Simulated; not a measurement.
Br I, 35 electrons, occupied as [Ar] 3d10 4s2 4p5 (the NIST ground configuration).

Calculated with a radial shooting solver on a logarithmic mesh with Libxc functionals: Dirac Kohn-Sham, PBE, spin-unpolarised, spherical densities, finite nucleus; open shells are shared between the two j in proportion to 2j + 1; Fermi nuclear charge, rms radius 4.1629 fm.

Energy parts (eV):
| part | energy |
|---|---|
| total | -70928.398 |
| kinetic | 72730.451 |
| electron-nucleus | -171311.419 |
| Hartree | 30161.474 |
| exchange-correlation | -2508.904 |

Orbitals (lengths in bohr, moments of r in powers of bohr):
orbital     occ.  eigenvalue (eV)      <r>  small-component weight
1s1/2          2        -13313.24  0.04275                1.61e-02
2s1/2          2        -1732.236   0.1893                3.18e-03
2p1/2          2        -1559.879   0.1627                3.18e-03
2p3/2          4        -1512.377   0.1666                3.10e-03
3s1/2          2        -237.9714   0.5513                7.66e-04
3p1/2          2        -178.0472   0.5570                7.14e-04
3p3/2          4        -171.2132   0.5675                6.94e-04
3d3/2          4         -67.3370   0.5880                5.73e-04
3d5/2          6         -66.2519   0.5921                5.68e-04
4s1/2          2         -20.1276    1.675                1.12e-04
4p1/2    1.66667          -8.1945    2.073                7.49e-05
4p3/2    3.33333          -7.6987    2.122                7.17e-05

The highest occupied level is 4p3/2 at -7.699 eV. The electron density at the nucleus is 4.437e+04 e/bohr^3. For comparison, the ionisation energy in NIST's Atomic Spectra Database is 11.814 eV (measured). In exact Kohn-Sham theory the highest level is minus the ionisation energy, but local and semilocal functionals leave it too shallow, through self-interaction and a potential that decays too fast; potentials with the right tail come closer. Summed over all electrons, <r^2> = 40.19 bohr^2, which gives a Langevin (diamagnetic) susceptibility term of -31.8 x 10^-6 cm^3/mol.

Beside tabulated values, note that spin-unpolarised runs miss the spin-polarisation part of the exchange energy of open shells.

The run behind this took 0.1 s of wall time on one thread (processor not recorded).
